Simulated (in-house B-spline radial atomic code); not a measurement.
Ionising neutral einsteinium with different functionals

Computed with a radial B-spline atomic code at the basis-set limit: four-component Dirac-Coulomb Hamiltonian, Fermi nucleus of rms radius 5.85048 fm, spin-restricted, spherical fractional occupations for the functionals, and exact exchange of hybrids averaged over the configuration. The ionisation energy is the difference of two self-consistent energies, [Rn] 5f11 7s2 → [Rn] 5f11 7s1, without Breit or QED terms; ε is the level of the shell that loses the electron (mean over j).

```csv
method,rung,ΔSCF (eV),-ε(7s) (eV)
B3LYP,global hybrid,6.62,4.51
B97-1,global hybrid,?,?
PBE0,global hybrid,?,?
LC-wPBE,range-separated hybrid,6.19,6.28
```

What does PBE0 give?

ΔSCF 6.44 eV, and -ε(7s) = 4.55 eV.

What does B97-1 give?

ΔSCF 6.45 eV, and -ε(7s) = 4.40 eV.

Among the functionals, which spreads more, the ΔSCF values or the orbital energies?

The orbital energies: ΔSCF values span about 0.43 eV and the orbital energies 1.88 eV; here energy differences depend much less on the functional than eigenvalues do.

How do they compare with the NIST value?

NIST lists 6.368 eV (measured, ground level to ground level). Errors run from -0.17 to +0.25 eV; PBE0 is closest (+0.07 eV), but part of that can be cancellation, since the calculations leave out Breit-QED terms, spin polarisation, the choice among j levels, multiplet and fine-structure energies.

Timing: 4 timed runs behind this took 3.2 to 15 s of wall time each, on one thread (processor not recorded).
